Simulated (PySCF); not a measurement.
B(H)3(HNMe2) cation (C2H10BN), SMILES B.CNC (of its parts, which are bonded in the computed structure), charge +1, multiplicity 2. Coordinates come from a PBE-D3(BJ)/def2-SVP optimisation. The spin state was assumed, not searched. The isomer is the one that the SMILES or the coordinates give; other isomers of the formula were not compared.

Calculation: PBE-D3(BJ)/def2-SVP in PySCF 2.14.0.

Harmonic wavenumbers (cm⁻¹): 116, 214, 250, 308, 358, 397, 621, 736, 761, 790, 913, 984, 1010, 1023, 1093, 1112, 1196, 1204, 1300, 1349, 1376, 1403, 1411, 1419, 1434, 1435, 1962, 2154, 2692, 3003, 3004, 3117, 3118, 3121, 3127, 3333. Rotational constants (GHz): 7.913, 7.749, 4.556; symmetry number 1.

Question: Work out the zero-point energy and the ideal-gas rigid-rotor harmonic-oscillator thermochemistry at 298.15 K and 1 atm.

Answer: ZPE = ½ Σ hcν = ½ × 52844 cm⁻¹ = 75.54 kcal/mol. H − E(el) = 80.13 kcal/mol. Entropy in cal/(mol K): translation 38.14, rotation 24.56, vibration 12.29, spin 1.38, total 76.36. G − E(el) = 57.36 kcal/mol. Cp = 24.76 cal/(mol K). Modes under 150 cm⁻¹ make the vibrational entropy uncertain.
